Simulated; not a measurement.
Consider the isomerisation: `[SiH3]N=C=[CH][GeH3]` → `[SiH3]/N=[C]1/[CH2][GeH2]1`.

Computed with an electronic-structure code on PBE0-D4/def2-TZVP structures; ΔE is electronic, products minus reactants. CBS: MP2 limit from def2 TZ/QZ plus the TZ coupled-cluster correction, frozen cores. Functionals use def2-TZVPP. B3LYP here is the variant with VWN-RPA as its local correlation; programs differ in this. For Ge outer-core shells are correlated without core-valence functions, which leaves a few kJ/mol of doubt a bond. Scalar relativity is left out up to krypton.

`[SiH3]N=C=[CH][GeH3]`:

Cartesian coordinates in Å:
```
Si 0.478 -2.479 -0.949
N 0.594 -1.309 0.327
C -0.042 -0.347 0.679
C -0.668 0.730 1.079
Ge -0.175 2.458 0.377
H -0.696 -2.229 -1.827
H 1.729 -2.396 -1.738
H 0.365 -3.814 -0.317
H -1.461 0.631 1.810
H 0.313 3.377 1.511
H 0.949 2.256 -0.650
H -1.387 3.122 -0.301
```

`[SiH3]/N=[C]1/[CH2][GeH2]1`:

```xyz
12

Si   -1.545    1.003   -1.410
N    -1.290    0.063    0.035
C    -0.176   -0.351    0.404
C     0.413   -1.039    1.568
Ge    1.794   -0.299    0.333
H    -2.505    0.269   -2.272
H    -2.142    2.302   -1.013
H    -0.268    1.235   -2.145
H     0.172   -0.652    2.557
H     0.364   -2.126    1.514
H     2.537    0.959    0.783
H     2.647   -1.364   -0.353
```

```json
{"level": "B3LYP-D4", "ΔE (kJ/mol)": "113.4"}
{"level": "ωB97X-V", "ΔE (kJ/mol)": "107.2"}
{"level": "B2PLYP", "ΔE (kJ/mol)": "114.1"}
{"level": "r2SCAN", "ΔE (kJ/mol)": "105.2"}
{"level": "HF/def2-TZVPP", "ΔE (kJ/mol)": "155.0"}
{"level": "SCS-MP2/def2-TZVPP", "ΔE (kJ/mol)": "111.9"}
{"level": "CCSD(T)/def2-TZVPP", "ΔE (kJ/mol)": "104.3"}
{"level": "HF/def2-QZVPP", "ΔE (kJ/mol)": "154.8"}
```

Q: What does CCSD(T)/CBS give? (Estimate.)

A: The calculation gave: +97.0 kJ/mol. The listed levels differ from it by 16.4, 10.2, 17.1, 8.2, 58.0, 14.9, 7.3, 57.8 kJ/mol.

Largest T1 diagnostic among the species: 0.014.

In def2-TZVPP, CCSD(T) changes the Hartree–Fock value by −50.7 kJ/mol (the triples alone add −6.1 kJ/mol) and MP2 changes it by −49.9 kJ/mol. From PBE to PBE0 (25 % exact exchange), in def2-TZVPP and without D4, ΔE moves by +7.4 kJ/mol.

CCSD(T)/CBS has its own doubt, a few kJ/mol and more with outer-core shells, so smaller differences from it don't rank the levels.

Wall-clock times of runs on species here (12 atoms): PBE0-D4/def2-TZVPP single point (2 runs), 2.7 to 4.9 s each; B3LYP-D4/def2-TZVPP single point (2 runs), 4.2 to 8 s each; wB97X-V/def2-TZVPP single point (2 runs), 6.5 to 12 s each; MP2/def2-QZVPP single point (2 runs), 24 to 39 s each; PBE0-D4/def2-TZVP relaxation (2 runs), 46 to 65 s each; CCSD(T)/def2-TZVPP single point (2 runs), 96 s to 6.9 min each. They ran on 4 threads of Arm Neoverse V1 or Intel Xeon 6975P-C. The hosts were shared with other jobs. The program was a development build.
